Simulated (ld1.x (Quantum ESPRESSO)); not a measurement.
Pa: TM pseudisation with LDA (PZ), scalar-relativistic reference atom.

ld1.x (Quantum ESPRESSO) 7.5 was run on this input:

```
&input
   title='Pa', zed=91., rel=1, dft='PZ', iswitch=3,
   config='[Rn] 5f2 6d1 7s2 7p0',
   nld=4, rlderiv=2.75, eminld=-5.0, emaxld=5.0, deld=0.02
 /
 &inputp
   pseudotype=2, tm=.true., lloc=0,
   nlcc=.true., rcore=0.90,
   file_pseudopw='Pa.UPF', file_wfcaegen='ae.wfc', file_wfcncgen='nc.wfc', file_beta='beta', file_chi='chi'
 /
4
6P  2  1   6.00   0.00  2.30  2.30  0.0
6D  3  2   1.00   0.00  2.55  2.55  0.0
5F  4  3   2.00   0.00  1.50  1.50  0.0
6S  1  0   2.00   0.00  2.10  2.10  0.0
 &test
   configts(1)='5f2 6s2 6p6 6d1 7s2 7p0'
 /
```

Command:

```bash
ld1.x < Pa.in > Pa.out
```

The program printed (shortened: banner, matrices, multipoles, cross overlaps and the repeated all-electron block are left out):

```
[... start of the log left out ...]
     Computing logarithmic derivative in   2.73987
     Computing the partial wave expansion
       no projector for channel:   0
     R is outside the sphere for l=    1 j= 0.00
     R is outside the sphere for l=    2 j= 0.00
     R is outside the sphere for l=    3 j= 0.00

     ---------------------- Testing the pseudopotential ----------------------

     Pa
     scalar relativistic calculation

     atomic number is 91.00   valence charge is 13.00
     dft =PZ   lsd =0 sic =0 latt =0  beta=0.20 tr2=1.0E-14
     mesh =1291 r(mesh) = 100.90107 xmin = -7.00 dx = 0.01250

     n l     nl             e AE (Ry)        e PS (Ry)    De AE-PS (Ry)
     4 3     5F   1( 2.00)       -0.18340       -0.00532       -0.17808  !
     1 0     6S   1( 2.00)       -3.37377       -0.01999       -3.35377  !
     2 1     6P   1( 6.00)       -1.65556       -0.20379       -1.45177  !
     3 2     6D   1( 1.00)       -0.18422       -0.01003       -0.17419  !
     2 0     7S   1( 2.00)       -0.31787       -0.02036       -0.29751  !
     3 1     7P   1( 0.00)       -0.09107       -0.09107        0.00000

     eps = 5.1E+01  iter =201

     Etot =  -54384.536452 Ry,  -27192.268226 Ha, -739939.313606 eV
     Etotps =   -59.562992 Ry,     -29.781496 Ha,    -810.395788 eV

     Ekin =      25.012971 Ry,      12.506485 Ha,     340.318804 eV
     Encl =     -30.534434 Ry,     -15.267217 Ha,    -415.442143 eV
     Ehrt =       5.486859 Ry,       2.743430 Ha,      74.652523 eV
     Ecxc =     -59.528388 Ry,     -29.764194 Ha,    -809.924972 eV
     (Ecc =     -52.965363 Ry,     -26.482681 Ha,    -720.630471 eV)

     ---------------------- End of pseudopotential test ----------------------
```

The run took about 5.8 s on one core of a shared server CPU.
